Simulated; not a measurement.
The numbers below are computed, except where a source is named.
B2+, configuration [He] 2s1.

Code: a radial shooting solver on a logarithmic mesh with Libxc functionals. Model: non-relativistic Kohn-Sham, exchange-only PBE, spin-polarised, spherical densities, point nucleus; open shells are filled with parallel spins first.

Energy parts (hartree):
| part | energy |
|---|---|
| total | -23.33386 |
| kinetic | 23.33386 |
| electron-nucleus | -51.07129 |
| Hartree | 7.58124 |
| exchange | -3.17768 |

Orbitals (lengths in bohr, moments of r in powers of bohr; <r^-3> diverges for s and p1/2; r(90%) holds 90 % of the orbital's charge):
\begin{tabular}{lrrrr}
orbital & occ. & eigenvalue (hartree) & r(90%) & <r^-3> \\ \hline
1s up & 1 & -7.73383 & 0.591 & - \\
1s down & 1 & -7.70208 & 0.590 & - \\
2s up & 1 & -1.18556 & 2.51 & - \\
\end{tabular}

The highest occupied level is 2s up at -32.261 eV. Virial ratio -V/T = 2.00000.

The calculation behind this took 0.11 s on one thread (processor not recorded).
